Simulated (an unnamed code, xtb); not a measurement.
# Relative energy of two isomers of C4H10Te

Structure a is `CC(C)C[TeH]`, a singlet and structure b is `CC(C)(C)[TeH]`, a singlet. Both are isolated molecules in the gas phase, relaxed with PBE-D3(BJ)/def2-SVP; the shapes shown needn't be the lowest conformers.

a (Å):

```xyz
15

C     1.0461    1.9896    1.6936
C     1.4505    0.8352    0.7710
C     0.7203   -0.4619    1.1336
C     1.3144    1.1940   -0.7136
Te   -0.7199    1.6313   -1.4501
H     1.2251    1.7320    2.7570
H     1.6178    2.9132    1.4667
H    -0.0340    2.2206    1.5768
H     2.5434    0.6565    0.9145
H     1.0333   -1.3040    0.4825
H     0.9212   -0.7514    2.1848
H    -0.3773   -0.3355    1.0220
H     1.8733    2.1195   -0.9588
H     1.6934    0.3892   -1.3725
H    -1.1119    0.0048   -1.6229
```

b (Å):

```xyz
15

C    -0.4476   -0.0798   -0.8170
C     1.0624   -0.3210   -0.8421
C     1.8198    0.8539   -0.2155
C     1.4279   -1.6396   -0.1590
Te    1.7553   -0.3887   -2.9780
H    -0.7230    0.8639   -1.3268
H    -0.7923   -0.0138    0.2404
H    -1.0060   -0.9068   -1.2988
H     2.9181    0.7038   -0.2461
H     1.5816    1.8151   -0.7146
H     1.5261    0.9513    0.8531
H     2.5181   -1.8316   -0.1896
H     0.9134   -2.5030   -0.6257
H     1.1147   -1.6000    0.9094
H     0.7766   -1.7118   -3.3316
```

Question: Estimate which is lower in electronic energy at CCSD(T)/def2-SVP + ΔMP2/def2-TZVPP, and by roughly how much.

Answer: Too close to call at this level: CCSD(T)/def2-SVP + ΔMP2/def2-TZVPP gives E(b) − E(a) = −5.89 kJ/mol.

Level by level:

```tsv
level	geometry	E(b) − E(a) (kJ/mol)	departure from the last row (kJ/mol)	job, with rough time for the two
GFN2-xTB	GFN2-xTB	−3.62	+2.27	optimisation
HF/STO-3G	GFN2-xTB	+10.93	+16.82	single point, 1.7 s
r2SCAN-D4/def2-SVP	GFN2-xTB	−4.67	+1.22	single point, 10 s
PBE-D3(BJ)/def2-SVP	PBE-D3(BJ)/def2-SVP	−1.21	+4.68	optimisation, 50 s
HF/def2-SVP	PBE-D3(BJ)/def2-SVP	+1.65	+7.54	part of the CCSD(T) run
MP2/def2-SVP	PBE-D3(BJ)/def2-SVP	−7.92	−2.03	part of the CCSD(T) run
CCSD(T)/def2-SVP	PBE-D3(BJ)/def2-SVP	−5.75	+0.14	single point
CCSD(T)/def2-SVP + ΔMP2/def2-TZVPP	PBE-D3(BJ)/def2-SVP	−5.89		single point, 3.3 min
```

As drawn, both hold the same kinds of bond in the same numbers. Structure a has 2 methyl groups, b 3.

HF/STO-3G puts the two in the other order. PBE-D3(BJ)/def2-SVP, HF/def2-SVP find them nearly level. The largest departure from CCSD(T)/def2-SVP + ΔMP2/def2-TZVPP is that of HF/STO-3G, 16.82 kJ/mol. The last row adds to CCSD(T) the change of the MP2 difference between the two basis sets, here −0.14 kJ/mol.

With harmonic frequencies from PBE-D3(BJ)/def2-SVP (ideal gas, rigid rotor, one conformer each, 298.15 K, 1 atm): on the last row, ΔE + ΔZPE = −7.84, ΔH = −7.37, ΔG = −6.68 kJ/mol.

The correlated steps freeze 8 core orbitals; the filled d shell of Te is correlated, in a basis made for valence electrons. Atoms past krypton carry core potentials in the def2 sets, other sets are all-electron and non-relativistic, and no spin–orbit term is included. Mirror images aren't counted in ΔG. Programs: unnamed code, xtb 6.7.1; the last row on 2 threads of Arm Neoverse N1 on a shared host.
